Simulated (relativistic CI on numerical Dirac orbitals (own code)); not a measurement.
**Cf⁴⁺ (5f8) in a crystal field**

Calculated by Dirac-Coulomb-Breit CI, orbitals from a KLI potential per configuration, model QED (radiative potential, 1s self-energy scaled to tabulated hydrogen-like ionisation energies), valence Slater integrals scaled by 0.8, one configuration in a parametric crystal field (own radial code).

Field parameters in Wybourne normalisation; cubic f-shell fields have B⁴₄ = √(5/14) B⁴₀ and B⁶₄ = −√(7/2) B⁶₀. The field is a parameter set, without covalency.

S is read from ⟨S²⟩ = S(S + 1).

Powder χT (cm³ K mol⁻¹) by Van Vleck's formula, with temperature-independent terms:

```tsv
Field	2 K	5 K	10 K	20 K	50 K	100 K	200 K	300 K
Oh, B40 = 8060, B60 = 630 cm⁻¹	0.144	0.361	0.722	1.44	3.59	6.41	8.73	9.44
Oh, B40 = -3700, B60 = 3060 cm⁻¹	1.87	4.54	7.17	8.66	9.57	10.1	10.5	10.6
```

Problem. For Oh, B40 = 8060, B60 = 630 cm⁻¹: what effective moment follows at 300 K?

Solution. μ_eff = √(8χT) = 8.69 μB. The LS value g√(J(J + 1)) of the free ion's 7F_6 level is 9.72 μB. The level holds only 68 % of that term, so intermediate coupling accounts for much of any difference.
